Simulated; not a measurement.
The numbers below are computed, except where a source is named.
Isoelectronic series with 56 electrons, all held in the configuration [Xe] 6s2, which need not be the ground one along the series. Level of theory: Dirac Kohn-Sham, PBE, spin-unpolarised, spherical densities, finite nucleus; Fermi nuclear charge, rms radius of each element as measured or else 0.836 A^(1/3) + 0.57 fm (a radial shooting solver on a logarithmic mesh with Libxc functionals). Total energies (hartree) and orbital eigenvalues (eV):

ion	E (hartree)	6s1/2	5p3/2	5p1/2	5s1/2
Ba	-8138.9916	-3.2292	-18.0944	-20.1654	-33.6295
Pr3+	-9239.5430	-25.4306	-57.3471	-61.1210	-78.9022
Sm6+	-10421.2643	-58.0406	-110.1895	-116.2846	-138.4503
Tb9+	-11685.7936	-99.5490	-174.8123	-183.9564	-210.5702
Er12+	-13034.8958	-149.4632	-250.5837	-263.6377	-294.7724
Lu15+	-14470.8260	-207.5836	-337.1935	-355.1719	-390.9148
W18+	-15996.1157	-273.8463	-434.4739	-458.5665	-499.0192
Ir21+	-17613.4569	-348.2651	-542.3343	-573.9307	-619.2037
Hg24+	-19325.9789	-430.9089	-660.7299	-701.4478	-751.6617
Bi27+	-21137.2444	-521.8898	-789.6468	-841.3647	-896.6505
Rn30+	-23050.9557	-621.3517	-929.0935	-993.9879	-1054.473
Ac33+	-25072.3888	-729.4919	-1079.090	-1159.685	-1225.532
U36+	-27205.4491	-846.5069	-1239.678	-1338.890	-1410.211

Cost: 13 timed runs behind this needed 0.12 to 0.15 s of wall time each (median 0.13 s), on one thread (processor not recorded).
